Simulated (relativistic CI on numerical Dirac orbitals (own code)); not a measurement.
## Bh LI: q coefficients and field-shift factors

Computed by Dirac-Coulomb-Breit CI, separate exchange-only KLI orbitals for each configuration, derivatives by finite differences, unscaled Slater integrals, QED left out (own radial code, finite nucleus).

CI space (outside the closed core [Ar] 3d10): 4s2.4p6.4d10.4f11, 4s2.4p6.4d9.4f12, 4s2.4p6.4d10.4f10.5s, 4s2.4p6.4d8.4f13, 4s2.4p6.4d10.4f9.5s2, 4s2.4p5.4d10.4f12, 4s2.4p4.4d10.4f13, 4s.4p6.4d10.4f12. Levels of other configurations are missing.

With x = (α/α₀)² − 1 an excitation energy changes as ω = ω₀ + qx; K = 2q/ω₀ is the relative enhancement. Terms are leading LS components, so labels can repeat. The field-shift factor is F = δν/δ⟨r²⟩ for the transition from the lowest level.

Lowest level 4s2.4p6.4d10.4f11 4I°_15/2.

```
                     Level  ω₀ (cm⁻¹)  q (cm⁻¹)  F (GHz/fm²)
 4s2.4p6.4d10.4f11 2G°_9/2      44466    -945.4         1.96
4s2.4p6.4d10.4f11 2H°_11/2      63908      2292         3.93
 4s2.4p6.4d10.4f11 2P°_3/2      73404      1162         4.05
 4s2.4p6.4d10.4f11 2D°_5/2     131313      7625         8.75
 4s2.4p6.4d10.4f11 2F°_7/2     162769     12900         12.1
4s2.4p6.4d10.4f11 4I°_13/2     226560    222100         62.8
 4s2.4p6.4d10.4f11 2H°_9/2     269166    223500         65.3
4s2.4p6.4d10.4f11 4G°_11/2     280877    221400         65.7
 4s2.4p6.4d10.4f11 4F°_7/2     285015    223100         66.1
4s2.4p6.4d10.4f11 2K°_15/2     292230    212700         64.7
 4s2.4p6.4d10.4f11 4S°_3/2     292374    225500         66.8
 4s2.4p6.4d10.4f11 4G°_9/2     313511    225700         68.3
 4s2.4p6.4d10.4f11 2D°_5/2     320194    220400         67.4
```

At this charge energies of transitions that change n are usually good to better than 1 %, and those within a shell (Δn = 0) to a few per cent.

Task: Which transition from the lowest level has the largest |K|?

Result: 4s2.4p6.4d10.4f11 4I°_13/2 at 226560 cm⁻¹, K = 1.96.
